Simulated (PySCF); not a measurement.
Isomers of C6H8F4O. Computed with PySCF, PBE0-D3(BJ)/def2-SVP geometry optimisation, gas phase. Energies are electronic, without zero-point or thermal terms, for one conformer each. No frequencies were run at this level. Point groups hold within 0.08 Å.

Problem. Order them by energy at this level, lowest first, and give relative energies in kcal/mol.
A. `[CH3:1]/[C:2](=[CH:3]/[O:4][C:5]([F:6])([F:7])[F:8])[C@@H:9]([CH3:10])[F:11]` with C2–C3–O4–C5 152°, C1–C2–C9–C10 -85°
B. `[CH3:1][CH2:2][C@@:3]1([CH2:4][C:5]([F:6])([F:7])[F:8])[O:9][C@@H:10]1[F:11]` with C1–C2–C3–C4 -59°, C2–C3–C4–C5 -62°

Solution. A (0.0), B (2.8).

As drawn, the lower has a C=C bond outside aromatic rings, which the higher lacks; the higher has a three-membered ring, which the lower lacks.

```json
{"SMILES": "C/C(=C/OC(F)(F)F)[C@@H](C)F", "E (Eh)": "-706.80016", "E rel (kcal/mol)": "0.0", "dipole (D)": "1.69", "point group": "C1", "A, B, C (MHz)": "2017, 543.6, 504.9"}
{"SMILES": "CC[C@@]1(CC(F)(F)F)O[C@@H]1F", "E (Eh)": "-706.79563", "E rel (kcal/mol)": "2.8", "dipole (D)": "1.88", "point group": "C1", "A, B, C (MHz)": "1356, 953.8, 664.6"}
```

Problem. As an exercise, what shares would exp(−E/RT) give at 1000 K from these electronic energies alone (no entropy, no degeneracies)?

Solution. RT = 1.987 kcal/mol: C/C(=C/OC(F)(F)F)[C@@H](C)F 80.7 %, CC[C@@]1(CC(F)(F)F)O[C@@H]1F 19.3 %.

Run times: of two timed runs behind this (PBE0-D3(BJ)/def2-SVP geometry optimisation; inputs of 19 atoms), the shorter needed 79 s of wall time and the longer 9.2 min, on one thread of AMD EPYC 9R45 (where recorded). Some hosts were shared with other jobs, which can slow a run.
